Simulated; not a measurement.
Exchange energies: the exact (Fock) value of the Kohn-Sham orbitals and density-functional approximations, in hartree. Species: Cs [Xe] 6s1; Au+ [Xe] 4f14 5d10; Ba2+ [Xe]; Yb [Xe] 4f14 6s2. Method: non-relativistic Kohn-Sham, r2SCAN, spin-polarised, spherical densities, point nucleus; meta-GGA in the generalised Kohn-Sham scheme; computed with a radial shooting solver on a logarithmic mesh with Libxc functionals. Every spin shell is full or empty, so the densities are truly spherical. Functionals are evaluated on that one density, not self-consistently.

functional        Cs       Au+      Ba2+        Yb
exact       -184.064  -338.067  -188.876  -275.890
LDA          -175.40   -325.19   -180.04   -265.38
B88          -184.06   -338.34   -188.87   -276.81
PBE          -183.24   -336.95   -188.03   -275.65
RPBE         -183.57   -337.36   -188.36   -276.02
OPTX         -186.44   -344.49   -191.36   -281.37
SOGGA        -179.96   -331.99   -184.68   -271.32
G96          -184.67   -339.68   -189.52   -277.85
TPSS         -183.43   -336.69   -188.22   -275.51
TASK         -179.98   -331.91   -184.73   -270.94

Time and hardware: 4 timed runs behind this took 0.14 to 0.23 s of wall time each, on one thread (processor not recorded).
